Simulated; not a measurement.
```yaml
crystal:
  periodic: [false, false, false]
  atoms:
    - {symbol: O, position_ang: [-0.008287, -2.080209, 0.006941]}
    - {symbol: Zn, position_ang: [-2.218870, -1.269640, 0.005918]}
    - {symbol: O, position_ang: [-1.799838, 1.044730, 0.003005]}
    - {symbol: Zn, position_ang: [2.205730, -1.286452, -0.000715]}
    - {symbol: O, position_ang: [1.803497, 1.033382, -0.002825]}
    - {symbol: Zn, position_ang: [0.008306, 2.552921, -0.007458]}
    - {symbol: H, position_ang: [-0.009444, -2.667725, 0.791064]}
    - {symbol: H, position_ang: [-0.016890, -2.672656, -0.773421]}
    - {symbol: H, position_ang: [-2.442171, -1.404903, -1.549263]}
    - {symbol: H, position_ang: [-2.449934, -1.397056, 1.560420]}
    - {symbol: H, position_ang: [-2.309320, 1.344061, -0.778565]}
    - {symbol: H, position_ang: [-2.307848, 1.342975, 0.785913]}
    - {symbol: H, position_ang: [2.429009, -1.415448, -1.556390]}
    - {symbol: H, position_ang: [2.437027, -1.419952, 1.553246]}
    - {symbol: H, position_ang: [2.318792, 1.321032, -0.784927]}
    - {symbol: H, position_ang: [2.314404, 1.328026, 0.779551]}
    - {symbol: H, position_ang: [0.016190, 2.824636, 1.545721]}
    - {symbol: H, position_ang: [0.000047, 2.806279, -1.563814]}
basis:
  gaussian: {orbitals: def2-TZVPD}
total_charge: -1
magnetization: {spin_polarized: true, initial_magnetization: 1}
hamiltonian: {xc: pbe0, dispersion: d4}
scf: {omitted_lower_state_checks: [starts]}
output: {orbitals: {seedname: orbitals}}
```

```sh
$ dft run in.yaml --threads 4 --pin off --events-out ev --progress --plain --max-ram 4787MiB
```

Question: Does this run fit into the memory that it is given?

Answer: No. It has 381 basis functions, and the program plans for 6 GiB where 5 GiB are given.

The PBE0-D4/def2-TZVPD single point behind this (18 atoms in its input) lasted 3.3 s of wall time on 4 threads of Intel Xeon 6975P-C. The host was shared, so the time is rough. The program was a development build.
